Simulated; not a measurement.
Consider the ligand exchange at the Si–C bond: `O=C([SiH3])[SeH]` + `[OH][GeH2][OH]` → `[OH][GeH2][O][SiH3]` + `O=C[SeH]`.

Computed with an electronic-structure code on PBE0-D4/def2-TZVP structures; ΔE is electronic, products minus reactants. CCSD(T)/CBS adds triple-zeta CCSD(T) − MP2 to the extrapolated MP2 energy (def2 sets, frozen cores). For Ge, Se outer-core shells are correlated without core-valence functions, which leaves a few kJ/mol of doubt a bond. Scalar relativity is left out up to krypton. One conformer a species, not always the lowest.

```tsv
species	CCSD(T)/CBS(def2) energy (Eh)
`O=C([SiH3])[SeH]`	-2805.38612
`[OH][GeH2][OH]`	-2228.90876
`[OH][GeH2][O][SiH3]`	-2519.22859
`O=C[SeH]`	-2515.10866
```

Q: Work out ΔE.

A: ΔE = (-2519.22859) + (-2515.10866) − (-2805.38612) − (-2228.90876) = -0.04237 Eh = -26.6 kcal/mol.

Largest T1 diagnostic among the species: 0.015.

From PBE to PBE0 (25 % exact exchange), in def2-TZVPP and without D4, ΔE moves by −2.6 kcal/mol. In def2-TZVPP, CCSD(T) changes the Hartree–Fock value by +6.6 kcal/mol (the triples alone add +1.3 kcal/mol) and MP2 changes it by +6.2 kcal/mol.

Wall times of runs on species here (5 to 10 atoms): PBE0-D4/def2-TZVPP single point (4 runs), 0.8 to 2.9 s each; CCSD(T)/def2-TZVPP single point (4 runs), 15 s to 2.5 min each. They ran on 2 to 4 threads of Arm Neoverse N1 or Arm Neoverse V1 (where recorded). Some hosts were shared, and the program was a development build.
